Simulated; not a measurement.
The numbers below are computed, except where a source is named.
Task: Neutral darmstadtium: order these configurations by energy. Code: a radial shooting solver on a logarithmic mesh with Libxc functionals. Model: scalar-relativistic Kohn-Sham, LDA (Slater exchange, Perdew-Wang correlation), spin-polarised, spherical densities, finite nucleus; Fermi nuclear charge, rms radius of each element as measured or else 0.836 A^(1/3) + 0.57 fm. Open shells are filled with parallel spins first. [Rn] 5f14 6d10; [Rn] 5f14 6d7 7s2 7p1; [Rn] 5f14 6d8 7s1 7p1; [Rn] 5f14 6d8 7s2; [Rn] 5f14 6d9 7p1; [Rn] 5f14 6d9 7s1.

Result: From the lowest, in eV above it: [Rn] 5f14 6d8 7s2 0.000; [Rn] 5f14 6d9 7s1 2.134; [Rn] 5f14 6d10 5.014; [Rn] 5f14 6d7 7s2 7p1 5.770; [Rn] 5f14 6d8 7s1 7p1 7.046; [Rn] 5f14 6d9 7p1 9.809.

Time and hardware: 6 timed runs behind this took 0.47 to 5.7 s of wall time each (median 0.5 s), on one thread (processor not recorded).
